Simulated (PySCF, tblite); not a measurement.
Isomers of C8H14Si. Computed values, GFN2-xTB/tblite, gas phase, harmonic and unscaled. Errors from tens to a few hundred cm⁻¹ against measured bands are possible. Modes of hydrogen on silicon can be 10 to 20 % off. One conformer each.

Electronic energies: PBE0/pcSseg-1 single points on the GFN2-xTB geometries (PySCF, gas phase).

```json
{"SMILES": "C#C[C@@](C)([SiH2]C)C(=C)C", "electronic energy, lowest = 0 (kJ/mol)": "153.7"}
{"SMILES": "C=C[SiH2]C1=C(CC)CC1", "electronic energy, lowest = 0 (kJ/mol)": "105.6"}
{"SMILES": "CCC1=C[SiH2]C=C[C@H]1C", "electronic energy, lowest = 0 (kJ/mol)": "0.0"}
```

Problem. How do GFN2-xTB zero-point energies change the relative energies?

Solution. 
```
                    SMILES  ZPE (kJ/mol)  of it from modes above 1550 cm⁻¹  electronic (kJ/mol)  with ZPE, lowest = 0 (kJ/mol)  lowest mode (cm⁻¹)  rings
    CCC1=C[SiH2]C=C[C@H]1C         503.0                             262.4                  0.0                            0.0                  62      1
      C=C[SiH2]C1=C(CC)CC1         496.7                             262.7                105.6                           99.3                  13      1
C#C[C@@](C)([SiH2]C)C(=C)C         488.7                             271.0                153.7                          139.5                  37      0
```

The zero-point energies span 14.3 kJ/mol, from `C#C[C@@](C)([SiH2]C)C(=C)C` to `CCC1=C[SiH2]C=C[C@H]1C`. The order is unchanged.

Problem. And how do the electronic energies of GFN2-xTB itself compare?

Solution. `CCC1=C[SiH2]C=C[C@H]1C` 0.0; `C=C[SiH2]C1=C(CC)CC1` 104.3; `C#C[C@@](C)([SiH2]C)C(=C)C` 141.1 kJ/mol, lowest = 0. Against the energies above, taken from the same isomer `CCC1=C[SiH2]C=C[C@H]1C`, the largest difference is 12.6 kJ/mol.

Wall times with 23 atoms in the input: PBE0/pcSseg-1 NMR shielding in PySCF (3 runs), 38 s to 2 min each. They ran on one thread of Arm Neoverse N1 or Intel Xeon 6975P-C. The hosts were shared with other jobs.
